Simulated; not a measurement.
Gas-phase electronic energies from the program, PBE0-D4/def2-TZVP geometries. CCSD(T)/CBS is the MP2 limit (def2-TZVPP, def2-QZVPP) plus CCSD(T) − MP2 in def2-TZVPP, frozen cores. Functionals use def2-TZVPP. One conformer a species, not always the lowest.

Reaction (formal exchange of groups at a B–C bond): `C=C(F)B[SiH3]` + `CB1CC1` → `[SiH3]BB1CC1` + `C=C(C)F`

`C=C(F)B[SiH3]`:

```xyz
11

C    -0.809    1.919   -0.995
C    -0.674    0.808   -0.267
F    -1.728    0.424    0.491
B     0.593   -0.057   -0.234
Si    0.702   -1.718    0.900
H     0.018    2.248   -1.609
H    -1.723    2.504   -0.990
H     1.496    0.323   -0.920
H     2.008   -2.420    0.782
H     0.494   -1.361    2.333
H    -0.376   -2.670    0.508
```

`CB1CC1`:

Cartesian coordinates in Å:
```
C -1.690 0.273 -0.125
B -0.172 0.053 0.022
C 0.993 -0.766 0.572
C 1.256 0.439 -0.358
H -1.990 -0.324 -1.000
H -2.277 -0.100 0.716
H -1.970 1.304 -0.350
H 1.204 -1.757 0.177
H 1.288 -0.667 1.614
H 1.721 1.317 0.084
H 1.637 0.228 -1.353
```

`[SiH3]BB1CC1`:

```xyz
13

Si    0.402   -0.489   -2.230
B    -1.040    0.018   -0.913
B    -0.516    0.196    0.560
C     0.218    1.038    1.653
C    -0.043   -0.403    1.924
H     1.755   -0.620   -1.620
H     0.065   -1.795   -2.866
H     0.489    0.541   -3.306
H    -2.151    0.143   -1.334
H    -0.376    1.784    2.172
H     1.231    1.358    1.431
H    -0.819   -0.670    2.635
H     0.786   -1.103    1.894
```

`C=C(C)F`:

```xyz
9

C     0.510   -0.565   -1.188
C     0.208   -0.424    0.090
C    -0.500    0.692    0.758
F     0.562   -1.387    0.963
H     1.036   -1.441   -1.542
H     0.230    0.202   -1.896
H    -1.403    0.325    1.253
H     0.136    1.139    1.526
H    -0.778    1.458    0.036
```

```json
{"level": "ωB97M-V", "ΔE (kJ/mol)": "16.1"}
{"level": "B2PLYP", "ΔE (kJ/mol)": "13.5"}
{"level": "PBE", "ΔE (kJ/mol)": "-2.2"}
{"level": "HF/def2-TZVPP", "ΔE (kJ/mol)": "28.4"}
{"level": "CCSD/def2-TZVPP", "ΔE (kJ/mol)": "16.3"}
{"level": "CCSD(T)/def2-TZVPP", "ΔE (kJ/mol)": "13.9"}
{"level": "MP2/def2-QZVPP", "ΔE (kJ/mol)": "16.0"}
{"level": "MP2/CBS(def2)", "ΔE (kJ/mol)": "15.9"}
```

Problem. What does CCSD(T)/CBS give? (An estimate is asked.)

Solution. The program gave: +13.4 kJ/mol. The listed levels differ from it by 2.7, 0.1, -15.6, 15.0, 2.9, 0.5, 2.6, 2.5 kJ/mol.

Largest T1 diagnostic among the species: 0.016.

In def2-TZVPP, CCSD(T) changes the Hartree–Fock value by −14.5 kJ/mol (the triples alone add −2.4 kJ/mol) and MP2 changes it by −12.0 kJ/mol. From PBE to PBE0 (25 % exact exchange), in def2-TZVPP and without D4, ΔE moves by +7.0 kJ/mol.

CCSD(T)/CBS has its own doubt, a few kJ/mol and more with outer-core shells, so smaller differences from it don't rank the levels.

Wall-clock times of runs on species here (9 to 13 atoms): PBE0-D4/def2-TZVPP single point (4 runs), 1 to 3 s each; B97M-V/def2-TZVPP single point (3 runs), 2.5 to 7 s each; wB97M-V/def2-TZVPP single point (4 runs), 3.4 to 12 s each; PBE0-D4/def2-TZVP relaxation (4 runs), 10 to 43 s each; CCSD(T)/def2-TZVPP single point (4 runs), 33 s to 2.7 min each; PBE0-D4/def2-TZVP vibrational analysis (3 runs), 52 s to 1.9 min each. They ran on 2 to 4 threads of various AMD EPYC and Arm Neoverse processors. The hosts were shared with other jobs. The program was a development build.
